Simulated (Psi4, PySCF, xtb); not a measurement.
Approach curve of the dimer C3H8 ··· C5H5N (SMILES CCC and c1ccncc1). Monomers: optimised at B3LYP-D3(BJ) (def2-TZVP), held rigid. Orientation: lowest of the rigid-body minima from ten starts at GFN2-xTB. Only R, the distance of the centres of mass, is varied, so the lowest point isn't the relaxed dimer.

- RHF/6-31G* = restricted Hartree-Fock/6-31G*, spherical d, no counterpoise correction (PySCF)
- GFN1-xTB (xtb)
- RKS-B3LYP/6-31G* = restricted B3LYP/6-31G*, spherical d, no counterpoise correction in PySCF
- SAPT0/jun-cc-pVDZ, frozen core (Psi4)

Interaction energies in kJ/mol; the last columns give the difference from SAPT0:

```json
[
 {"R / Å": "3.12", "RHF/6-31G*": "64.37", "GFN1-xTB": "3.40", "RKS-B3LYP/6-31G*": "44.83", "SAPT0/jun-cc-pVDZ": "23.55", "RHF/6-31G* − SAPT0/jun-cc-pVDZ": "40.82", "GFN1-xTB − SAPT0/jun-cc-pVDZ": "-20.15", "RKS-B3LYP/6-31G* − SAPT0/jun-cc-pVDZ": "21.28"},
 {"R / Å": "3.31", "RHF/6-31G*": "33.46", "GFN1-xTB": "-7.02", "RKS-B3LYP/6-31G*": "21.22", "SAPT0/jun-cc-pVDZ": "4.78", "RHF/6-31G* − SAPT0/jun-cc-pVDZ": "28.68", "GFN1-xTB − SAPT0/jun-cc-pVDZ": "-11.80", "RKS-B3LYP/6-31G* − SAPT0/jun-cc-pVDZ": "16.44"},
 {"R / Å": "3.54", "RHF/6-31G*": "13.76", "GFN1-xTB": "-10.77", "RKS-B3LYP/6-31G*": "7.14", "SAPT0/jun-cc-pVDZ": "-5.16", "RHF/6-31G* − SAPT0/jun-cc-pVDZ": "18.92", "GFN1-xTB − SAPT0/jun-cc-pVDZ": "-5.61", "RKS-B3LYP/6-31G* − SAPT0/jun-cc-pVDZ": "12.30"},
 {"R / Å": "3.73", "RHF/6-31G*": "5.53", "GFN1-xTB": "-10.69", "RKS-B3LYP/6-31G*": "1.84", "SAPT0/jun-cc-pVDZ": "-7.90", "RHF/6-31G* − SAPT0/jun-cc-pVDZ": "13.43", "GFN1-xTB − SAPT0/jun-cc-pVDZ": "-2.78", "RKS-B3LYP/6-31G* − SAPT0/jun-cc-pVDZ": "9.74"},
 {"R / Å": "3.89", "RHF/6-31G*": "1.72", "GFN1-xTB": "-9.78", "RKS-B3LYP/6-31G*": "-0.33", "SAPT0/jun-cc-pVDZ": "-8.34", "RHF/6-31G* − SAPT0/jun-cc-pVDZ": "10.06", "GFN1-xTB − SAPT0/jun-cc-pVDZ": "-1.44", "RKS-B3LYP/6-31G* − SAPT0/jun-cc-pVDZ": "8.02"},
 {"R / Å": "4.15", "RHF/6-31G*": "-1.11", "GFN1-xTB": "-7.94", "RKS-B3LYP/6-31G*": "-1.56", "SAPT0/jun-cc-pVDZ": "-7.49", "RHF/6-31G* − SAPT0/jun-cc-pVDZ": "6.38", "GFN1-xTB − SAPT0/jun-cc-pVDZ": "-0.45", "RKS-B3LYP/6-31G* − SAPT0/jun-cc-pVDZ": "5.93"},
 {"R / Å": "4.46", "RHF/6-31G*": "-1.81", "GFN1-xTB": "-5.96", "RKS-B3LYP/6-31G*": "-1.44", "SAPT0/jun-cc-pVDZ": "-5.80", "RHF/6-31G* − SAPT0/jun-cc-pVDZ": "3.99", "GFN1-xTB − SAPT0/jun-cc-pVDZ": "-0.16", "RKS-B3LYP/6-31G* − SAPT0/jun-cc-pVDZ": "4.36"},
 {"R / Å": "4.70", "RHF/6-31G*": "-1.55", "GFN1-xTB": "-4.74", "RKS-B3LYP/6-31G*": "-1.01", "SAPT0/jun-cc-pVDZ": "-4.59", "RHF/6-31G* − SAPT0/jun-cc-pVDZ": "3.03", "GFN1-xTB − SAPT0/jun-cc-pVDZ": "-0.16", "RKS-B3LYP/6-31G* − SAPT0/jun-cc-pVDZ": "3.57"},
 {"R / Å": "5.23", "RHF/6-31G*": "-0.66", "GFN1-xTB": "-2.85", "RKS-B3LYP/6-31G*": "-0.28", "SAPT0/jun-cc-pVDZ": "-2.65", "RHF/6-31G* − SAPT0/jun-cc-pVDZ": "1.99", "GFN1-xTB − SAPT0/jun-cc-pVDZ": "-0.20", "RKS-B3LYP/6-31G* − SAPT0/jun-cc-pVDZ": "2.37"},
 {"R / Å": "5.96", "RHF/6-31G*": "-0.17", "GFN1-xTB": "-1.42", "RKS-B3LYP/6-31G*": "-0.07", "SAPT0/jun-cc-pVDZ": "-1.28", "RHF/6-31G* − SAPT0/jun-cc-pVDZ": "1.10", "GFN1-xTB − SAPT0/jun-cc-pVDZ": "-0.14", "RKS-B3LYP/6-31G* − SAPT0/jun-cc-pVDZ": "1.21"},
 {"R / Å": "6.93", "RHF/6-31G*": "-0.07", "GFN1-xTB": "-0.60", "RKS-B3LYP/6-31G*": "-0.04", "SAPT0/jun-cc-pVDZ": "-0.54", "RHF/6-31G* − SAPT0/jun-cc-pVDZ": "0.47", "GFN1-xTB − SAPT0/jun-cc-pVDZ": "-0.06", "RKS-B3LYP/6-31G* − SAPT0/jun-cc-pVDZ": "0.49"},
 {"R / Å": "8.19", "RHF/6-31G*": "-0.03", "GFN1-xTB": "-0.23", "RKS-B3LYP/6-31G*": "-0.02", "SAPT0/jun-cc-pVDZ": "-0.20", "RHF/6-31G* − SAPT0/jun-cc-pVDZ": "0.17", "GFN1-xTB − SAPT0/jun-cc-pVDZ": "-0.02", "RKS-B3LYP/6-31G* − SAPT0/jun-cc-pVDZ": "0.19"}
]
```

RHF/6-31G* is furthest from SAPT0/jun-cc-pVDZ at 3.12 (40.82 kJ/mol, above); its mean absolute difference over the points is 10.75 kJ/mol.

GFN1-xTB is furthest from SAPT0/jun-cc-pVDZ at 3.12 (-20.15 kJ/mol, below); its mean absolute difference over the points is 3.58 kJ/mol.

RKS-B3LYP/6-31G* is furthest from SAPT0/jun-cc-pVDZ at 3.12 (21.28 kJ/mol, above); its mean absolute difference over the points is 7.16 kJ/mol.
